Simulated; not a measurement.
Problem. The mean radii <r> (bohr) of the occupied orbitals of an atom or ion are listed with their occupations. Calculated with a radial shooting solver on a logarithmic mesh with Libxc functionals: scalar-relativistic Kohn-Sham, PBEsol, spin-polarised, spherical densities, finite nucleus; Fermi nuclear charge, rms radius of each element as measured or else 0.836 A^(1/3) + 0.57 fm.

| orbital | occ. | <r> |
|---|---|---|
| 1s up | 1 | 0.01260 |
| 1s down | 1 | 0.01260 |
| 2s up | 1 | 0.05286 |
| 2s down | 1 | 0.05286 |
| 2p up | 3 | 0.05000 |
| 2p down | 3 | 0.05000 |
| 3s up | 1 | 0.1365 |
| 3s down | 1 | 0.1365 |
| 3p up | 3 | 0.1420 |
| 3p down | 3 | 0.1420 |
| 3d up | 5 | 0.1295 |
| 3d down | 5 | 0.1295 |
| 4s up | 1 | 0.2940 |
| 4s down | 1 | 0.2940 |
| 4p up | 3 | 0.3189 |
| 4p down | 3 | 0.3189 |
| 4d up | 5 | 0.3299 |
| 4d down | 5 | 0.3298 |
| 4f up | 7 | 0.3215 |
| 4f down | 7 | 0.3214 |
| 5s up | 1 | 0.6018 |
| 5s down | 1 | 0.6006 |
| 5p up | 3 | 0.6805 |
| 5p down | 3 | 0.6787 |
| 5d up | 5 | 0.7903 |
| 5d down | 5 | 0.7876 |
| 6s up | 1 | 1.314 |
| 6p up | 3 | 1.628 |
| 6p down | 3 | 1.652 |
| 5f up | 7 | 1.172 |
| 5f down | 2 | 1.194 |
| 7s up | 1 | 3.177 |

Name the element and its charge. Open shells, if any, are filled with parallel spins first.

Solution. Z = 97, berkelium, charge +2: Bk2+ in [Xe] 4f14 5d10 5f9 6s1 6p6 7s1. The 1s radius gives Z: for a bare nucleus <r> = (2 gamma + 1)/(2Z) with gamma = sqrt(1 - (Z/c)^2), 0.01244 bohr for Z = 97, and screening makes it slightly larger (0.01260 here). The occupations add up to 95, and the charge is Z minus that.

Time and hardware: the calculation behind this took 0.39 s of wall time on one thread (processor not recorded).
